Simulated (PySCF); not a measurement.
C2H5AlFN (SMILES CC#N.[F][AlH2]), singlet, geometry from GFN2-xTB (such geometries of metal compounds can be far from the true shape).

The PySCF input:
```python
from pyscf import gto, scf, solvent

mol = gto.Mole()
mol.atom = '''
    Al   -1.075807   -0.028832   -1.182424
    H    -1.329015   -1.250406   -2.079200
    H    -2.227025    0.595130   -0.352749
    F     0.081249    1.054930   -1.686691
    C     1.405170   -0.097168    2.416501
    C     0.615645   -0.441540    1.285086
    N    -0.019462   -0.745248    0.380274
    H     1.134322    0.905619    2.747513
    H     2.459822   -0.113051    2.141100
    H     1.227487   -0.807864    3.223631
'''
mol.basis = '6-31g'
mol.charge = 0
mol.spin = 0
mol.verbose = 4
mol.build()

mf = scf.RHF(mol)
mf = mf.PCM()
mf.with_solvent.method = 'COSMO'
mf.with_solvent.eps = 2.3741
mf.kernel()
```

**Question.** What does this run give for the HOMO energy, total energy, nuclear repulsion energy, HOMO-LUMO gap, dipole moment, Mulliken (on the basis functions themselves) charges in atom order?

**Answer.** 
The HOMO energy comes out as -10.88 eV, the total energy comes out as -474.4176 Eh and the nuclear repulsion energy is 196.6228 Eh. The HOMO-LUMO gap is 14.17 eV and the dipole moment is 8.93 D. The Mulliken (on the basis functions themselves) charges in atom order is Al1 1.27, H2 -0.34, H3 -0.36, F4 -0.71, C5 -0.50, C6 0.39, N7 -0.56, H8 0.27, H9 0.27, H10 0.26.
